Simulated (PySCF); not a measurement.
Species: C₆H₈BF₂NS.
Bonds: C1–S2, S2–C3, C3–C4 (aromatic), C4–C5 (aromatic), C5–C6 (aromatic), C6–B7, B7–F8, B7–F9, C6–N10 (aromatic), N10–C11, C3–N10 (aromatic). Hydrogens: H12, H13, H14 on C1; H15 on C4; H16 on C5; H17, H18, H19 on C11.

Level of theory: PBE0-D3(BJ)/def2-SVP geometry optimisation, gas phase in PySCF 2.14.0.

**Question.** List the bond lengths, angles and torsions at this level.

**Answer.** 
```
                     bond  length (Å)
                    C1–S2       1.800
                    S2–C3       1.750
                    C3–C4       1.395
                    C4–C5       1.404
                    C5–C6       1.395
                    C6–B7       1.521
             B7–F8, B7–F9       1.329
                   C6–N10       1.390
                  N10–C11       1.443
                   C3–N10       1.359
   C1–H12, C1–H13, C1–H14       1.099
                   C4–H15       1.087
                   C5–H16       1.089
C11–H17, C11–H18, C11–H19       1.099
```

Bonds in one row agree within 0.01 Å and their mean is given. A selection of angles:
```
     angle  degrees
  C1–S2–C3    100.0
  S2–C3–C4    130.9
 S2–C3–N10    120.1
 C4–C3–N10    109.0
  C3–C4–C5    106.3
  C4–C5–C6    108.8
  C5–C6–B7    126.3
 C5–C6–N10    106.6
 B7–C6–N10    127.1
  C6–B7–F8    123.7
  C6–B7–F9    120.2
  F8–B7–F9    116.1
C6–N10–C11    126.3
 C3–N10–C6    109.4
C3–N10–C11    124.3
```

Torsions: C1–S2–C3–C4 12° (synperiplanar); C5–C6–B7–F8 179° (antiperiplanar). The mirror-image conformer, all signs reversed, is as good.

The C–S distances run from 1.750 Å (S2–C3, drawn single) to 1.800 Å (C1–S2, drawn single), a spread of 0.050 Å. N10 (pyrrole-type nitrogen) is planar (angles 126.3°, 124.3° and 109.4°, sum 360.0°, 0.01 Å off the plane of its three neighbours). B7 (three-coordinate boron) is planar (angles 123.7°, 120.2° and 116.1°, sum 360.0°, 0.00 Å off the plane of its three neighbours). Of the pairs four or more bonds apart, F8···H19 is among the closest relative to their van der Waals radii: 2.29 Å, 86 % of the sum of Bondi's values. The C–N distances run from 1.359 Å (C3–N10, aromatic) to 1.443 Å (N10–C11, drawn single), a spread of 0.084 Å. The 5-membered ring C3–C4–C5–C6–N10 has internal angles of 106.3° to 109.4°; it is planar, 0.00 Å rms from its mean plane, widest ring torsion 1°.

Point group: C1 (no symmetry element, even within 0.4 Å). No frequency check. One conformer, not necessarily the lowest.

Cost: the PBE0-D3(BJ)/def2-SVP geometry optimisation behind this (19 atoms in its input) took 4.1 min of wall time on one thread of AMD EPYC 7R43, with a peak memory of 0.94 GiB. The host was shared with other jobs.
